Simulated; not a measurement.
Start from `F[C]1=C[BH][AlH]1` and change one atom or group to get `[BH]1C=[CH][AlH]1`.

PBE0-D4/def2-TZVP geometries, multiplicity 1.

| property | `F[C]1=C[BH][AlH]1` |
| --- | --- |
| zero-point energy (PBE0-D4/def2-TZVP) / kJ/mol | 112.4 |
| HOMO energy (B3LYP/def2-TZVPP) / eV | -6.81 |
| HOMO–LUMO gap (PBE/def2-TZVPP) / eV | 2.97 |
| HOMO energy (ωB97M-V/def2-TZVPP) / eV | -9.10 |
| size of the dipole moment (B3LYP/def2-TZVPP) / D | 0.44 |
| LUMO energy (PBE/def2-TZVPP) / eV | -2.88 |

**Question.** What does the change do to each property? (Estimate.)

**Answer.** The calculation gave: 
| property | `[BH]1C=[CH][AlH]1` | shift |
| --- | --- | --- |
| zero-point energy (PBE0-D4/def2-TZVP) / kJ/mol | 130.9 | 18.5 |
| HOMO energy (B3LYP/def2-TZVPP) / eV | -6.56 | 0.25 |
| HOMO–LUMO gap (PBE/def2-TZVPP) / eV | 2.91 | -0.06 |
| HOMO energy (ωB97M-V/def2-TZVPP) / eV | -8.82 | 0.28 |
| size of the dipole moment (B3LYP/def2-TZVPP) / D | 0.88 | 0.44 |
| LUMO energy (PBE/def2-TZVPP) / eV | -2.76 | 0.12 |

With PBE0 the HOMO rises by 0.25 eV and the LUMO rises by 0.19 eV, so the gap narrows by about 0.06 eV. PBE moves the HOMO by 0.18 eV and ωB97M-V by 0.28 eV. Dipoles are sizes alone; their direction can turn.

B3LYP here is the variant with VWN-RPA as its local correlation; programs differ in this.

Positive LUMOs are unbound, so they and the gaps depend on the basis.

Wall-clock times of runs on species here (8 atoms): PBE0-D4/def2-TZVPP single point (2 runs), 1.4 to 3.4 s each; B97M-V/def2-TZVPP single point (2 runs), 3.9 to 11 s each; PBE0-D4/def2-TZVP relaxation (2 runs), 16 to 34 s each; PBE0-D4/def2-TZVP vibrational analysis (2 runs), 57 s to 2.4 min each. They ran on 2 threads of Arm Neoverse V1 or Intel Xeon Platinum 8581C. The hosts were shared with other jobs. The program was a development build.
